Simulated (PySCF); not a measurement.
Run record: geometry optimisation, [PdH(CO)3]- (`[H][Pd-](<-[C-]#[O+])(<-[C-]#[O+])<-[C-]#[O+]`).

Computed with PBE0-D3(BJ)/def2-SVP geometry optimisation, gas phase, def2 core potentials past Kr (PySCF 2.14.0). Start geometry: GFN2-xTB. A driver script takes a list of jobs; this job's settings line and coordinates (Å) are shown.

Input:
```
{"job": {"xc": "PBE0", "basis": "def2-SVP", "d3": "d3bj", "grid": 1, "maxiter": 30, "shake": 0.03, "kind": "geom"}, "charge": -1, "multiplicity": 1}
Pd     0.053850    -0.082090     0.128220
H     -0.063810    -0.028310     1.885890
C      1.844780     0.010550    -0.253690
O      3.155040     0.048220    -0.349940
C     -0.963910     1.624520    -0.308660
O     -1.533180     2.656580    -0.424410
C     -0.907970    -1.668190    -0.295670
O     -1.446560    -2.646940    -0.465460
```

Output:
```
step   0  E = -467.85408849  max force = 0.214309
step   1  E = -467.89657012  max force = 0.018146
step   2  E = -467.89747250  max force = 0.008610
step   3  E = -467.89795430  max force = 0.003977
step   4  E = -467.89808330  max force = 0.003236
step   5  E = -467.89814251  max force = 0.001408
step   6  E = -467.89818075  max force = 0.001550
step   7  E = -467.89821594  max force = 0.002000
step   8  E = -467.89822825  max force = 0.000962
step   9  E = -467.89823118  max force = 0.000206
optimisation converged
```

Energies in Eh; «max force» is the largest Cartesian gradient component in Eh/bohr.

**Question.** Give the first gradient maximum in eV/Å.

**Answer.** With 1 Eh/bohr = 51.422 eV/Å, 11.020 eV/Å.

**Question.** How much energy does the optimisation release, in kJ/mol?

**Answer.** E(step 0) − E(last step) = 0.044143 Eh, which is 115.9 kJ/mol.

In short: final energy -467.89823 Eh after 9 steps.

**Question.** Give the final coordinates.

**Answer.** 0.153 Å rms from the input after alignment:
```
atom  x, y, z in Å
Pd1    0.0192   -0.0144   -0.0345
H2    -0.0266   -0.0301    1.6417
C3     1.9481    0.0108   -0.2517
O4     3.0991    0.0268   -0.1660
C5    -0.9465    1.6446   -0.3195
O6    -1.5322    2.6386   -0.2798
C7    -0.9249   -1.6800   -0.3475
O8    -1.4980   -2.6820   -0.3264
```

Time: 92 s wall; peak memory 0.49 GiB. Hardware: one thread, Intel Xeon Platinum 8488C (x86_64) (shared host).
Labels such as C1 count atoms from 1, the log's own numbers from 0.
